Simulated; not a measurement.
Reactions of C2H2O2S, SMILES `O=COC=S`.

Isolated molecules relaxed with PBE0-D4/def2-TZVP; ΔE leaves out vibrations. CCSD(T)/CBS adds triple-zeta CCSD(T) − MP2 to the extrapolated MP2 energy (def2 sets, frozen cores). This one scheme is used for every species. Functionals use def2-TZVPP. B3LYP here is the variant with VWN-RPA as its local correlation; programs differ in this. Each species was taken in one conformer, which may not be the lowest.

```tsv
reaction	MP2/CBS(def2) (eV)	ωB97X-V (eV)	PBE-D4 (eV)	B3LYP-D4 (eV)
`O=COC=S` + `[SiH3][CH]1[NH][AlH]1` → `O=[CH][Al]1[NH][CH]1[SiH3]` + `OC=S`	0.42	0.49	0.37	0.41
`O=COC=S` + `O[SiH2]F` → `O=CO[SiH2]F` + `OC=S`	-0.04	-0.09	-0.11	-0.09
`O=COC=S` + `F[SiH3]` → `F[SiH2]C=S` + `O=CO`	-0.54	-0.42	-0.42	-0.42
`O=COC=S` + `[SiH3]S` → `S=C[SiH2]S` + `O=CO`	-0.57	-0.42	-0.43	-0.44
```

Problem. Give the CCSD(T)/CBS values in the same order. (Estimate.)

Solution. The program gave: 0.39, -0.05, -0.53, -0.54 eV.

Largest T1 diagnostic: 0.018, for `O=COC=S`.

Wall times of runs on species here: PBE0-D4/def2-TZVP vibrational analysis (10 runs), 7.5 s to 2.3 min each. They ran on 2 threads of various AMD EPYC, Arm Neoverse and Intel Xeon processors (where recorded). Some shared hosts; development build.
